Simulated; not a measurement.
Reaction (hydrogenolysis of a C–N bond): `NC(O)=[Se]` + H₂ → `OC=[Se]` + NH₃

Program: an electronic-structure code. Geometries: PBE0-D4/def2-TZVP. ΔE: electronic, gas phase. CCSD(T)/CBS adds triple-zeta CCSD(T) − MP2 to the extrapolated MP2 energy (def2 sets, frozen cores). This one scheme is used for every species. DFT in def2-TZVPP. For Se outer-core shells are correlated without core-valence functions, which leaves a few kJ/mol of doubt a bond. Scalar relativity is left out up to krypton. Each species was taken in one conformer, which may not be the lowest.

```csv
level,ΔE (kJ/mol)
r2SCAN-D4,39.1
BHLYP-D4,35.8
ωB97M-V,35.2
B2PLYP,24.7
PBE0,33.0
MP2/def2-SVP,42.4
CCSD/def2-SVP,34.8
SCS-MP2/def2-TZVPP,21.8
```

Task: What does CCSD(T)/CBS give? (Estimate.)

Result: the program gave: +21.3 kJ/mol. The listed levels differ from it by 17.8, 14.5, 13.9, 3.4, 11.7, 21.1, 13.5, 0.5 kJ/mol.

Largest T1 diagnostic among the species: 0.017.

From PBE to PBE0 (25 % exact exchange), in def2-TZVPP and without D4, ΔE moves by +3.9 kJ/mol. The D4 term adds +7.8 kJ/mol with B3LYP and +4.0 kJ/mol with PBE0; it sums over pairs of atoms, weighted by their polarisabilities, and B3LYP, whose exchange is more repulsive, gets the larger term.

B3LYP here is the variant with VWN-RPA as its local correlation; programs differ in this.

CCSD(T)/CBS has its own doubt, a few kJ/mol and more with outer-core shells, so smaller differences from it don't rank the levels.

Wall times of runs on species here (2 to 7 atoms): PBE0-D4/def2-TZVPP single point (4 runs), 0.05 to 3.1 s each; r2SCAN-D4/def2-TZVPP single point (4 runs), 0.2 to 6 s each; wB97M-V/def2-TZVPP single point (4 runs), 0.15 to 13 s each; PBE0-D4/def2-TZVP vibrational analysis (4 runs), 0.15 s to 1.8 min each. They ran on 2 threads of various AMD EPYC and Arm Neoverse processors (where recorded). Some hosts were shared, and the program was a development build.
